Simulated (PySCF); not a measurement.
## HAt⁻: from constants to spectrum

UHF-CCSD(T) constants of HAt⁻, ²Σ⁺ (doublet), unpaired electrons σ ↑ (basis H aug-cc-pVDZ, At aug-cc-pVDZ-PP with ECP60; scalar-relativistic core potentials; PySCF 2.14; masses 1.0078 and 209.9871 u):

```
ωe              : 511.6 cm⁻¹
ωexe            : 32.3 cm⁻¹
Be              : 2.8838 cm⁻¹
αe              : 0.182 cm⁻¹
D (centrifugal) : 0.000367 cm⁻¹
```

**Question.** Give the vibrational terms G(v) and spacings up to v = 2.

**Answer.** G(v) = ωe(v+½) − ωexe(v+½)².

```tsv
v	G(v) (cm⁻¹)	G(v) − G(v−1)	Bv (cm⁻¹)
0	248		2.793
1	695	447	2.611
2	1077	382	2.429
```

Correlated steps freeze 4 core orbitals. Spin–orbit coupling is left out. The state was picked by a PBE0 search and need not be the measured ground state.
